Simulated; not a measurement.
Gas-phase electronic energies from the program, PBE0-D4/def2-TZVP geometries. CBS: MP2 limit from def2 TZ/QZ plus the TZ coupled-cluster correction, frozen cores. This one scheme is used for every species. DFT in def2-TZVPP. Each species was taken in one conformer, which may not be the lowest.

Consider the ligand exchange at a B–N bond: `NBS` + CH₃OH → `COBS` + NH₃.

```json
{"level": "PBE", "ΔE (kJ/mol)": "-10.7"}
{"level": "CCSD(T)/def2-TZVPP", "ΔE (kJ/mol)": "-16.2"}
```

**Question.** What does CCSD(T)/CBS give? (An estimate is asked.)

**Answer.** Computed: -15.2 kJ/mol. The listed levels differ from it by 4.5, -1.0 kJ/mol.

Largest T1 diagnostic among the species: 0.013.

Leaving LDA and LC-ωPBE aside and taking each functional with its dispersion term where it has one, the values, not all of them listed here, spread over 8.4 kJ/mol, from B97M-V to HSE06-D4.

CCSD(T)/CBS has its own doubt, a few kJ/mol and more with outer-core shells, so smaller differences from it don't rank the levels.

Wall times of runs on species here (4 to 9 atoms): LC-wPBE/def2-TZVPP single point, 0.75 s; PBE0-D4/def2-TZVP vibrational analysis (4 runs), 7.5 s to 2 min each. They ran on 2 threads of AMD EPYC 7R13 (where recorded). Some hosts were shared with other jobs. The program was a development build.
